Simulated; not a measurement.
Two isomers of CH6BClOSi: A = `BOC[SiH2]Cl`, B = `C[SiH2]B(O)Cl`.

Gas-phase electronic energies from the program, PBE0-D4/def2-TZVP geometries. CBS: MP2 limit from def2 TZ/QZ plus the TZ coupled-cluster correction, frozen cores. DFT in def2-TZVPP. B3LYP here is the variant with VWN-RPA as its local correlation; programs differ in this. One conformer a species, not always the lowest.

(1) Which is lower in electronic energy at CCSD(T)/CBS, and by how much? (Estimate.)

(2) Give E(B) − E(A) in kcal/mol with B2PLYP, CCSD(T)/def2-TZVPP, CCSD/def2-TZVPP, r2SCAN-D4, PBE-D4, B3LYP-D4, MP2/def2-TZVPP. (Estimate.)

Largest T1 diagnostic: 0.013.

Answers

(1) The calculation gave: B, by 20.0 kcal/mol.

(2) Computed: B2PLYP -19.0, CCSD(T)/def2-TZVPP -20.3, CCSD/def2-TZVPP -19.6, r2SCAN-D4 -22.1, PBE-D4 -23.1, B3LYP-D4 -18.9, MP2/def2-TZVPP -20.6. None reverses the order clearly.

In def2-TZVPP, CCSD(T) changes the Hartree–Fock value by −6.0 kcal/mol (the triples alone add −0.8 kcal/mol) and MP2 changes it by −6.2 kcal/mol.

Wall-clock times of runs on species here (11 atoms): PBE-D4/def2-TZVPP single point (2 runs), 2.1 s each; CCSD(T)/def2-TZVPP single point (2 runs), 2 to 2.1 min each. They ran on 4 threads of Arm Neoverse V2. The hosts were shared with other jobs. The program was a development build.
